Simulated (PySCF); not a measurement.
The PySCF input:
```python
from pyscf import gto, scf, solvent

mol = gto.Mole()
mol.atom = '''
    P    -0.00149906    0.07431072    0.08210974
    H     0.97078349   -0.55479397   -0.60060040
    H    -0.94829753   -0.55986685   -0.63104570
'''
mol.basis = '6-31g'
mol.charge = -1
mol.verbose = 3
mol.build()

mf = scf.RHF(mol)
mf = mf.PCM()
mf.with_solvent.method = 'IEF-PCM'
mf.with_solvent.eps = 32.613
mf.with_solvent.lebedev_order = 41
mf.kernel()
mf.analyze()
```

### Question
What is the computed nuclear repulsion energy (HF/6-31G, IEF-PCM(methanol) in PySCF)?

### Answer
12.0849 Eh

### Question
Predict the total energy from HF/6-31G, IEF-PCM(methanol).

### Answer
-341.9086 Eh

### Question
Predict the HOMO-LUMO gap from HF/6-31G, IEF-PCM(methanol).

### Answer
12.66 eV

### Question
Predict the number of basis functions from HF/6-31G, IEF-PCM(methanol).

### Answer
17
